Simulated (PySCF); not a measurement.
Job file and geometry (Å, from GFN2-xTB) of an NMR shielding run on SMILES C=C[C@@H](C)[Si@](C)(O)[SiH2]N, C5H15NOSi2, GIAO PBE0/pcSseg-1 NMR shielding, non-relativistic, gas phase (PySCF 2.14.0, density-fitted response routines); density fitting, a coarse starting grid and PySCF grid level 2 are the driver's defaults:

```
$ OMP_NUM_THREADS=1 python probes_run.py task.json out

{"job": {"kind": "nmr", "xc": "PBE0", "basis": "pcSseg-1"}, "charge": 0, "multiplicity": 1}
C      2.092051     1.785805    -0.353776
C      1.671675     0.661331    -0.910929
C      1.190430    -0.561207    -0.211815
C      1.453353    -0.557283     1.289014
Si    -0.686250    -0.809337    -0.590501
C     -1.263418    -2.429294     0.242383
O     -0.642278    -1.043150    -2.217852
Si    -2.049996     0.962206    -0.021094
N     -1.081477     2.126735     0.798447
H      2.163496     1.916123     0.712878
H      2.410782     2.624524    -0.951244
H      1.633427     0.590356    -1.990765
H      1.720105    -1.410510    -0.658726
H      2.505457    -0.365428     1.496190
H      1.194637    -1.522581     1.717238
H      0.856019     0.204413     1.784716
H     -0.628172    -3.270771    -0.021362
H     -1.268860    -2.345073     1.323614
H     -2.276142    -2.676445    -0.065216
H     -1.411925    -1.313129    -2.709566
H     -3.105236     0.634237     0.949004
H     -2.787577     1.502068    -1.189260
H     -0.181841     2.365692     0.408418
H     -1.519997     2.950483     1.177759
```

Question: What does the program print?

Answer: 
```
coarse grid: 20128 points
cycle   1  E = -907.6574355569  dE =  8.209e-01  |g| = 9.101e-01  |ddm| = 4.338e+00
cycle   2  E = -907.4964548151  dE =  1.610e-01  |g| = 1.287e+00  |ddm| = 2.049e+00
cycle   3  E = -907.8233285583  dE = -3.269e-01  |g| = 1.345e-01  |ddm| = 1.447e+00
cycle   4  E = -907.8268658274  dE = -3.537e-03  |g| = 4.374e-02  |ddm| = 1.539e-01
cycle   5  E = -907.8272902778  dE = -4.245e-04  |g| = 1.084e-02  |ddm| = 4.678e-02
cycle   6  E = -907.8273147897  dE = -2.451e-05  |g| = 4.556e-03  |ddm| = 1.457e-02
cycle   7  E = -907.8273193501  dE = -4.560e-06  |g| = 8.876e-04  |ddm| = 4.510e-03
final grid: 182672 points
cycle   8  E = -907.8868118916  dE = -5.349e-05  |g| = 1.191e-02  |ddm| = 3.893e-02
cycle   9  E = -907.8867870446  dE =  2.485e-05  |g| = 1.603e-02  |ddm| = 2.418e-02
cycle  10  E = -907.8868446686  dE = -5.762e-05  |g| = 1.679e-03  |ddm| = 1.482e-02
cycle  11  E = -907.8868452547  dE = -5.860e-07  |g| = 3.045e-04  |ddm| = 1.580e-03
cycle  12  E = -907.8868452727  dE = -1.809e-08  |g| = 1.197e-04  |ddm| = 3.816e-04
cycle  13  E = -907.8868452758  dE = -3.101e-09  |g| = 5.135e-05  |ddm| = 1.657e-04
cycle  14  E = -907.8868452765  dE = -6.285e-10  |g| = 8.550e-06  |ddm| = 4.960e-05
converged SCF energy = -907.8868452765

GIAO shielding tensors (ppm)
atom      isotropic    diamagn.    paramagn.     s11        s22        s33       span
  0 C       73.851     256.989    -183.138    -34.175     81.534    174.195    208.370
  1 C       32.248     257.639    -225.391    -94.366     28.446    162.665    257.031
  2 C      149.447     255.875    -106.428    138.287    147.974    162.079     23.792
  3 C      174.785     250.056     -75.270    166.428    173.792    184.136     17.708
  4 Si     344.449     881.143    -536.694    309.341    331.334    392.671     83.331
  5 C      182.406     256.251     -73.845    171.008    183.014    193.195     22.187
  6 O      301.226     388.458     -87.231    272.508    298.527    332.644     60.136
  7 Si     402.269     881.245    -478.976    356.954    375.068    474.785    117.831
  8 N      269.823     319.348     -49.525    234.452    253.111    321.906     87.455
  9 H       26.544      33.608      -7.064     22.597     26.078     30.957      8.360
 10 H       26.448      29.746      -3.298     23.902     25.569     29.874      5.973
 11 H       24.477      32.689      -8.212     21.888     22.835     28.708      6.821
 12 H       29.559      33.518      -3.959     26.235     28.089     34.351      8.116
 13 H       30.444      31.006      -0.562     26.264     27.437     37.632     11.368
 14 H       30.575      32.353      -1.778     25.366     30.174     36.185     10.819
 15 H       30.124      33.683      -3.559     26.029     29.032     35.312      9.284
 16 H       31.327      31.397      -0.071     27.333     28.959     37.687     10.354
 17 H       31.556      33.097      -1.541     27.302     29.938     37.429     10.127
 18 H       31.571      30.496       1.075     27.768     28.845     38.100     10.332
 19 H       30.957      32.061      -1.104     22.822     25.296     44.752     21.931
 20 H       26.913      30.033      -3.120     24.107     25.385     31.246      7.140
 21 H       26.527      29.623      -3.096     22.842     24.961     31.777      8.936
 22 H       31.122      35.104      -3.982     20.758     27.904     44.704     23.946
 23 H       32.144      29.880       2.265     23.588     27.791     45.054     21.466
```

Question: Turn these shieldings into chemical shifts. Referencing at the same level of theory: $^{13}$C (σ = 186.93 ppm) and $^{29}$Si (σ = 349.16 ppm) and $^{1}$H (σ = 31.72 ppm) against TMS; $^{17}$O (σ = 336.08 ppm) vs H2O; $^{15}$N (σ = 267.73 ppm) vs NH3.

Answer: Averaging equivalent atoms: C 1: 154.7; C 0: 113.1; C 2: 37.5; C 3: 12.1; C 5: 4.5; Si 4: 4.7; Si 7: -53.1; O 6: 34.9; N 8: -2.1; H 11: 7.24; H 10: 5.27; H 21: 5.19; H 9: 5.17; H 20: 4.80; H 12: 2.16; H 13/14/15: 1.34; H 19: 0.76; H 16/17/18: 0.23; H 22/23: 0.08 ppm. Experimental scales use liquid or dissolved standards, which lie at an offset from isolated NH3 (liquid NH3: subtract about 20 ppm) and H2O (liquid H2O: subtract about 36 ppm).

Size and cost of the density-fitted run: 242 basis functions, 110 s wall time on 1 thread of an Arm Neoverse N1, shared host; peak memory 1.1 GiB.
